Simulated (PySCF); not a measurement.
## Ionisation energy (adiabatic, 0 K with zero-point energy, eV)

Energies: PBE0-D3(BJ)/ma-def2-SVP (PySCF, density fitting, integration grid level 2) on PBE0-D3(BJ)/def2-SVP structures. Zero-point energies come from unscaled GFN2-xTB harmonic frequencies. These were taken at the GFN2-xTB minima.

```tsv
molecule	value
C=C(C)[C@@H]1N[C@H]1C (C6H11N)	8.12
H2Se3, (H2Se3)	8.35
CCOCC(C)=O (C5H10O2)	8.77
2,1,3-benzothiadiazole, c1ccc2nsnc2c1 (C6H4N2S)	8.78
CC#C/C=C/C#N (C6H5N)	9.02
OC(C(F)(F)F)C(F)(F)F (C3H2F6O)	11.50
Sc2(F)6, (F6Sc2)	13.37
```

Gas phase, one low conformer a species, no spin-orbit coupling; the best conformer of a species may have been missed, which can turn small differences round.

ma-def2-SVP is a small basis, whose errors can reach tens of kJ/mol.

Notes. Sc2(F)6: F2 and F3 are equivalent in the parent, but the relaxed radical cation is symmetry-broken (D2h to C2h), which is often an artefact of the method; its spin populations, distances and adiabatic value belong to that structure.

Timing: 7 timed runs behind this (inputs of 5 to 18 atoms) took 3.6 to 32 min of wall time each (median 9.5 min), on one thread of various Arm Neoverse and Intel Xeon processors. The hosts were shared with other jobs, which can slow a run.
